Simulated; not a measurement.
C₂H₃FSi, SMILES `C#C[SiH2]F`. Total charge 0; spin multiplicity 1.

```tsv
atom	x (Å)	y (Å)	z (Å)
C1	1.292	-1.465	-0.207
C2	0.501	-0.564	-0.082
Si3	-0.715	0.768	0.137
F4	-0.315	1.999	-0.795
H5	1.995	-2.260	-0.321
H6	-2.054	0.294	-0.273
H7	-0.704	1.229	1.541
```

List the harmonic frequencies (cm⁻¹, unscaled) at PBE0-D4/def2-TZVP. (An estimate is asked.)

The program gave: 149, 221, 362, 644, 666, 730, 736, 753, 875, 927, 961, 2168, 2264, 2266, 3464.

Is this a minimum?

Yes, all 15 modes are real.

Give the ideal-gas thermochemistry at 298.15 K and 1 bar (rigid rotor, harmonic oscillator; point group Cs, symmetry number 1).

Zero-point energy 102.8 kJ/mol; H(298) − E = 118.6 kJ/mol; entropy 299.0 J/(mol·K), of which translation 162.6, rotation 104.4, vibration 32.0; G(298) − E = 29.4 kJ/mol.

Wall times of runs on this molecule (7 atoms): PBE0-D4/def2-TZVP relaxation, 26 s; PBE0-D4/def2-TZVP vibrational analysis, 4.4 min. They ran on 2 threads (processor not recorded). The program was a development build.
